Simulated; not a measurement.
The gradient vanishes at this geometry of H5OSi2 (point group Cs).

```xyz
8

Si     1.8062    -0.0839     0.0000
O      0.2462    -0.4911     0.0000
Si    -1.4585     0.0155     0.0000
H      2.7910    -1.1868     0.0000
H      2.2376     1.3347     0.0000
H     -2.9370     0.4344     0.0000
H     -1.7381    -1.4677     0.0000
H     -0.9475     1.4449     0.0000
```
Charge 0, spin multiplicity 2.

Question: Minimum or saddle, according to PBE/def2-TZVP, unrestricted?

Answer: Saddle of order 2, 836i, 603i cm⁻¹. Vibrational wavenumbers (cm⁻¹): 836i, 603i, 92, 161, 225, 384, 588, 632, 762, 847, 908, 1118, 1242, 1919, 2009, 2074, 2214, 2262. The lowest imaginary mode moves mainly H6, H8, H7. Stepping along it and relaxing lowers the energy by 66.6 kcal/mol: the bonds are kept (that point against this one: O–Si 1.66 against 1.61/1.78 Å; sorted bond angles differing by up to 69° as the planar four-coordinate Si becomes tetrahedral), and the point group is then C1 (minimum). At the final point <S²> = 0.75.
